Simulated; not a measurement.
Results of a calculation; reference values are marked as such.
Species: Es25+. Configuration: [Xe] 4f14 5d6. Level of theory: scalar-relativistic Kohn-Sham, BLYP, spin-polarised, spherical densities, finite nucleus; open shells are filled with parallel spins first (spin-orbit coupling, left out, can overturn this in heavy ions); Fermi nuclear charge, rms radius 5.85 fm (estimated from 0.836 A^(1/3) + 0.57 fm) (a radial shooting solver on a logarithmic mesh with Libxc functionals).

Radial electron density D(r) = 4 pi r^2 rho(r):

| r (bohr) | D(r) (e/bohr) | spin D(r) |
|---|---|---|
| 0.000863 | 27.43 | -0.000320 |
| 0.0009887 | 32.33 | -0.000375 |
| 0.001124 | 37.61 | -0.000433 |
| 0.001287 | 43.97 | -0.000502 |
| 0.001463 | 50.70 | -0.000573 |
| 0.001676 | 58.65 | -0.000655 |
| 0.001905 | 66.87 | -0.000738 |
| 0.002183 | 76.32 | -0.000829 |
| 0.002481 | 85.77 | -0.000916 |
| 0.002842 | 96.22 | -0.00101 |
| 0.003256 | 106.8 | -0.00109 |
| 0.003701 | 116.5 | -0.00116 |
| 0.00424 | 126.2 | -0.00122 |
| 0.004819 | 134.1 | -0.00125 |
| 0.005521 | 140.8 | -0.00125 |
| 0.006275 | 145.0 | -0.00122 |
| 0.00719 | 146.8 | -0.00113 |
| 0.008171 | 146.0 | -0.000974 |
| 0.009362 | 142.7 | -0.000652 |
| 0.01064 | 137.9 | -0.0000696 |
| 0.01219 | 132.5 | 0.00115 |
| 0.01385 | 128.6 | 0.00342 |
| 0.01587 | 127.6 | 0.00814 |
| 0.01819 | 131.6 | 0.0173 |
| 0.02067 | 140.8 | 0.0330 |
| 0.02368 | 155.5 | 0.0626 |
| 0.02691 | 171.8 | 0.110 |
| 0.03083 | 187.7 | 0.190 |
| 0.03505 | 197.3 | 0.306 |
| 0.04015 | 198.1 | 0.482 |
| 0.04563 | 189.8 | 0.702 |
| 0.05228 | 175.1 | 0.983 |
| 0.05942 | 162.3 | 1.26 |
| 0.06808 | 157.4 | 1.49 |
| 0.07799 | 165.0 | 1.57 |
| 0.08864 | 179.7 | 1.42 |
| 0.1016 | 192.4 | 1.00 |
| 0.1154 | 191.1 | 0.474 |
| 0.1322 | 172.3 | 0.0350 |
| 0.1503 | 146.3 | 0.0511 |
| 0.1722 | 125.7 | 0.722 |
| 0.1957 | 122.7 | 1.80 |
| 0.2242 | 133.6 | 2.81 |
| 0.2548 | 142.3 | 2.94 |
| 0.292 | 135.4 | 1.96 |
| 0.3318 | 112.3 | 0.578 |
| 0.3802 | 81.51 | -0.0384 |
| 0.4356 | 58.05 | 1.29 |
| 0.495 | 46.86 | 4.13 |
| 0.5672 | 41.28 | 7.27 |
| 0.6446 | 35.21 | 8.65 |
| 0.7385 | 25.36 | 7.72 |
| 0.8394 | 15.23 | 5.37 |
| 0.9616 | 6.950 | 2.78 |
| 1.093 | 2.588 | 1.14 |
| 1.252 | 0.6786 | 0.328 |
| 1.423 | 0.1430 | 0.0741 |
| 1.63 | 0.01913 | 0.0105 |
| 1.853 | 0.001927 | 0.00110 |
| 2.123 | 0.0001035 | 0.0000610 |

D(r) has 4 maxima, at r = 0.00736, 0.0380, 0.107, 0.261 bohr, and minima at 0.0154, 0.0670, 0.188 bohr, inside which lie 1.82, 10.72, 30.24 electrons.

The calculation behind this took 0.36 s (wall time) on one thread (processor not recorded).
